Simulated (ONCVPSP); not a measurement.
## Logarithmic derivatives: neptunium, ONCV

ONCVPSP 4.0.1 input, shortened (lines: element, Z, core and valence counts, functional; n l f; lmax; l rc ep ncon nbas qcut; lloc lpopt rc5 dvloc0; l nproj debl; icmod fcfact rcfact), PBE, scalar-relativistic:

```
  Np 93.00   13    5        4      upf
    1    0    2.00
    2    0    2.00
    2    1    6.00
    3    0    2.00
    3    1    6.00
    3    2   10.00
    4    0    2.00
    4    1    6.00
    4    2   10.00
    4    3   14.00
    5    0    2.00
    5    1    6.00
    5    2   10.00
    5    3    3.50
    6    0    2.00
    6    1    6.00
    6    2    1.50
    7    0    2.00
    3
    0    2.20    0.00    4    7    4.30
    1    2.55    0.00    3    7    6.70
    2    4.00    0.00    3    8    3.90
    3    1.15    0.00    4    8    9.80
    3    5    1.15    0.00
    0    3    2.50
    1    1    1.00
    2    1    0.80
    3    0    1.70
    0    0.00    0.00
```

The phase is arctan(r·R′/R) of the radial function R(r), unwrapped; energies in Ha, scanned from -3 to 5 Ha. A pole is an energy at which the radial function vanishes at the test radius. The pseudo phase is shifted by a multiple of π to meet the all-electron one at the reference energy, and phase errors are pseudo minus all-electron; the curves can meet again beyond the range given. Levels narrower than the energy grid can be missing from the lists of poles. Where the grid stepped over a known ghost or core level, its pole and its step of π were put in at the level’s energy.

**Question.** For each channel, where are the poles, and over which energies does the pseudopotential scatter like the atom?

**Answer.**

| channel | radius (bohr) | reference energy (Ha) | poles, all-electron | poles, pseudo | unbroken range about the reference energy with phases within 0.05 rad | phase error 1 Ha above the reference energy (rad) |
| --- | --- | --- | --- | --- | --- | --- |
| s | 2.24 | -0.17 | -1.59, 4.10 | -1.59, 4.10 | the whole range | -0.000 |
| p | 2.58 | -0.92 | -0.63, 3.53 | -0.63, 3.15 | below 0.6 | -0.005 |
| d | 4.07 | -0.10 | 0.03, 1.42, 3.67 | -1.03, 0.03, 1.49, 3.73 | -1.0 to 0.4 | +0.025 |
| f | 1.17 | -0.21 | 3.68 | 3.87 | the whole range | +0.002 |

Note: ghosts flagged at negative energy: p at -102.9 eV, d at -28.0 eV; GHOST(+) flagged for s at 34.4 eV. A true bound ghost makes a file unfit for plane-wave use.

Phases in the p channel:

```tsv
E (Ha)	all-electron	pseudo
-2.98	1.347	1.347
-2.76	1.330	1.331
-2.54	1.310	1.310
-2.32	1.283	1.283
-2.10	1.246	1.246
-1.88	1.188	1.188
-1.66	1.086	1.086
-1.44	0.847	0.846
-1.22	-0.014	-0.016
-1.00	-1.141	-1.141
-0.78	-1.468	-1.468
-0.56	-1.605	-1.605
-0.34	-1.691	-1.692
-0.12	-1.765	-1.768
0.10	-1.845	-1.850
0.32	-1.949	-1.962
0.54	-2.114	-2.145
0.76	-2.430	-2.514
0.98	-3.064	-3.244
1.20	-3.779	-3.919
1.42	-4.162	-4.242
1.64	-4.349	-4.402
1.86	-4.455	-4.495
2.08	-4.523	-4.557
2.30	-4.572	-4.602
2.52	-4.608	-4.637
2.74	-4.637	-4.666
2.96	-4.661	-4.692
3.18	-4.683	-4.716
3.40	-4.702	-4.739
3.62	-4.720	-4.764
3.84	-4.738	-4.791
4.06	-4.756	-4.824
4.28	-4.774	-4.867
4.50	-4.795	-4.932
4.72	-4.820	-5.045
4.94	-4.850	-5.309
```

The phases are scanned on a grid, which can step over a narrow ghost, so a range of agreement may be shorter than given.

Time and hardware: the ONCVPSP run behind this took 5.6 s (wall time) on one thread (processor not recorded).
